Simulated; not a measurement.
Neutral flerovium inside a hard spherical wall (all orbitals vanish at R), configuration held at [Rn] 5f14 6d10 7s2 7p2 and not refilled when levels cross. Method: scalar-relativistic Kohn-Sham, LDA (Slater exchange, VWN5 correlation), spin-polarised, spherical densities, finite nucleus; open shells are filled with parallel spins first (spin-orbit coupling, left out, can overturn this in heavy ions); Fermi nuclear charge, rms radius 6.1 fm (estimated from 0.836 A^(1/3) + 0.57 fm); computed with a radial shooting solver on a logarithmic mesh with Libxc functionals. Eigenvalues in eV for spin up, with the zero of energy where the potential of the charges vanishes at infinity; a dash marks a level that is unbound or too diffuse for the functional's potential to be trusted. A positive occupied level is held by the wall or, in an anion where self-interaction has pushed it up, behind a barrier. The pressure on the wall is -dE/dV.

R (bohr)  E (hartree)  kinetic (hartree)    e(6p)    e(6d)    e(7s)   e(7p)  e(7d, empty)  e(6f, empty)  pressure (GPa)
free      -49207.5447          66161.208  -77.736  -17.340  -15.907  -3.789             -             -               0
20        -49207.5447          66161.208  -77.736  -17.340  -15.907  -3.789         0.562         1.404        < 0.0001
10        -49207.5437          66161.218  -77.653  -17.259  -15.833  -3.720         1.717         4.269          0.0248
8         -49207.5368          66161.262  -77.346  -16.962  -15.567  -3.435         3.102         6.368           0.288
6         -49207.4846          66161.534  -76.196  -15.872  -14.611  -2.074         7.301        10.846            4.12
5         -49207.3622          66162.145  -74.637  -14.434  -13.308   0.201        12.854        15.250            20.1
4         -49206.8799          66164.549  -70.701  -10.868   -9.670   6.722        26.129        23.648             138
3         -49204.2289          66176.861  -58.414    0.891    4.905  30.993        66.349        45.105            1560
2.5       -49198.8155          66199.963  -43.245   17.427   29.007  68.386        119.45        71.792            6760
2         -49180.7288          66271.408  -10.159   58.502   97.058  164.90        241.90        133.12           38200
1.5       -49103.5323          66550.442   92.075   192.25   331.53  461.66        584.90        310.83          328000

Cost: 11 timed runs behind this took 0.35 to 0.57 s of wall time each (median 0.39 s), on one thread (processor not recorded).
